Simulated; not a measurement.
Sm4+, configuration [Kr] 4d10 4f6 5p6 (not the ground configuration).

All-electron calculation, Dirac Kohn-Sham, OLYP, spin-unpolarised, spherical densities, point nucleus; open shells fill j = l - 1/2 first. Program: a radial shooting solver on a logarithmic mesh with Libxc functionals.

Energy parts (hartree):
total: -10432.6324
kinetic: 11312.8315
electron-nucleus: -25472.0948
Hartree: 3965.6749
exchange-correlation: -239.0440

Orbitals (lengths in bohr, moments of r in powers of bohr; <r^-3> diverges for s and p1/2; r(90%) holds 90 % of the orbital's charge):
orbital  occ.  eigenvalue (hartree)  r(90%)      <r^4>  <r^-3>
1s1/2       2             -1715.271  0.0411  1.318e-06       -
2s1/2       2             -281.6923   0.150  0.0002112       -
2p1/2       2             -267.1001   0.133  0.0001314       -
2p3/2       4             -244.9477   0.142  0.0001694    8888
3s1/2       2             -62.97028   0.374   0.008316       -
3p1/2       2             -56.69554   0.367   0.007614       -
3p3/2       4             -52.20498   0.384   0.009215    1858
3d3/2       4             -41.34325   0.357   0.006770   310.3
3d5/2       6             -40.36604   0.362   0.007184   278.0
4s1/2       2             -13.79145   0.832     0.2089       -
4p1/2       2             -11.38549   0.864     0.2403       -
4p3/2       4             -10.40116   0.905     0.2903   408.0
4d3/2       4              -6.44353   0.998     0.4261   57.30
4d5/2       6              -6.26736    1.01     0.4529   50.69
5p1/2       2              -2.42877    2.16      9.457       -
5p3/2       4              -2.27694    2.26      11.41   62.90
4f5/2       6              -1.67663    1.53      2.562   6.809
4f7/2       0              -1.65492    1.55      2.677   6.592

The highest occupied level is 4f5/2 at -45.624 eV. The density falls to 0.001 e/bohr^3 at r = 3.22 bohr. Summed over all electrons, <r^2> = 32.21 bohr^2, which gives a Langevin (diamagnetic) susceptibility term of -25.5 x 10^-6 cm^3/mol.

Time and hardware: the run behind this took 0.17 s of wall time on one thread (processor not recorded).
